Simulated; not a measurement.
Reactions of H6Sn2 (`[SnH3][SnH3]`).

Computed with an electronic-structure code on PBE0-D4/def2-TZVP structures; ΔE is electronic, products minus reactants. CCSD(T)/CBS adds triple-zeta CCSD(T) − MP2 to the extrapolated MP2 energy (def2 sets, frozen cores). Double bonds are as drawn, so ΔE can hold a change between cis and trans. Functionals use def2-TZVPP. Elements past krypton have def2 core potentials. For Ge, I, Sn outer-core shells are correlated without core-valence functions, which leaves a few kJ/mol of doubt a bond. Scalar relativity is left out up to krypton. Each species was taken in one conformer, which may not be the lowest.

```
                                                                       reaction  MP2/CBS(def2) (eV)  r2SCAN-D4 (eV)  CCSD(T)/CBS(def2) (eV)
`[SnH3][SnH3]` + `[F][Al]([SiH3])[Cl]` → `[SiH3][Al]([Cl])[SnH3]` + `[F][SnH3]`                1.73            1.58                    1.64
                              `[SnH3][SnH3]` + `CCO` → `CC[O][SnH3]` + `[SnH4]`                0.61            0.54                    0.57
                                   `[SnH3][SnH3]` + HI → `[SnH3][I]` + `[SnH4]`               -0.47           -0.47                   -0.45
        `[SnH3][SnH3]` + `N[SiH](F)OCF` → `N[SiH](F)[O][SnH3]` + `F[CH2][SnH3]`                0.13            0.22                    0.13
    `[SnH3][SnH3]` + `F[CH]1[O][GeH2]1` → `[F][SnH3]` + `[SnH3][CH]1[O][GeH2]1`               -0.37           -0.09                   -0.28
                            `[SnH3][SnH3]` + `CCO` → `OC[CH2][SnH3]` + `[SnH4]`                0.99            0.98                    0.96
            `[SnH3][SnH3]` + `FCc1ccccc1` → `[SnH3][c]1ccccc1` + `F[CH2][SnH3]`                1.03            1.13                    1.04
 `[SnH3][SnH3]` + `C/C=[CH]/[AlH2]` → `[AlH2]/[CH]=[CH]/[SnH3]` + `[CH3][SnH3]`                0.82            0.91                    0.81
                    `[SnH3][SnH3]` + `[SiH3]C=S` → `S=C[SiH2][SnH3]` + `[SnH4]`                0.46            0.31                    0.42
      `[SnH3][SnH3]` + `CO[SiH2]S[SiH3]` → `[SiH3][S][SnH3]` + `CO[SiH2][SnH3]`                0.65            0.60                    0.59
```

Largest T1 diagnostic: 0.015, for `[SiH3]C=S`.

Wall-clock times of runs on species here (2 to 15 atoms): PBE0-D4/def2-TZVPP single point (25 runs), 0.35 to 28 s each on 2 to 4 threads, plus one NVIDIA H100 GPU for one of the runs; PBE0-D4/def2-TZVP vibrational analysis (18 runs), 3.6 s to 10 min each on 2 to 4 threads, plus one NVIDIA H100 GPU for one of the runs. They ran on various AMD EPYC, Arm Neoverse and Intel Xeon processors (where recorded). Some hosts and some GPUs were shared with other jobs. The program was a development build.
